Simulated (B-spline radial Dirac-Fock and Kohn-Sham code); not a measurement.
**Scattering functions of Lr⁸³⁺**

System: Lr⁸³⁺, [Ar] 3d2.

Level of theory: configuration-average Dirac-Fock orbitals; an atomic code on a B-spline grid. f₀ is the Fourier transform of the spherical electron density, S the Waller-Hartree incoherent function, and s = sin θ/λ. The electron scattering factor follows from the Mott-Bethe formula f_e = 0.023934 Å⁻¹·(Z − f₀)/s².

```
s (Å⁻¹)      f₀      S  f_e (Å)
      0  20.000  0.000        –
   0.08  19.991  0.009  310.427
    0.1  19.986  0.014  198.685
   0.12  19.980  0.021  137.986
   0.14  19.973  0.028  101.386
   0.16  19.965  0.037   77.631
   0.19  19.951  0.052   55.061
   0.23  19.928  0.076   37.585
   0.27  19.901  0.104   27.283
   0.32  19.861  0.146   19.432
   0.38  19.804  0.205   13.790
   0.45  19.726  0.286    9.842
   0.53  19.622  0.394    7.104
   0.63  19.469  0.552    5.037
   0.74  19.273  0.752    3.659
   0.88  18.984  1.044    2.597
   1.04  18.603  1.424    1.868
   1.23  18.089  1.927    1.343
   1.46  17.389  2.594    0.961
   1.73  16.486  3.427    0.692
   2.04  15.381  4.412    0.504
   2.42  13.991  5.603    0.364
   2.86  12.428  6.902    0.265
```

f₀ starts at the number of electrons, 20. The sum of ⟨r²⟩ over the electrons is 0.1852 bohr². For an ion f_e diverges as s goes to zero, because of the net charge.

Values without a named source are computed, but for edge energies of neutral atoms, which are taken from tables.
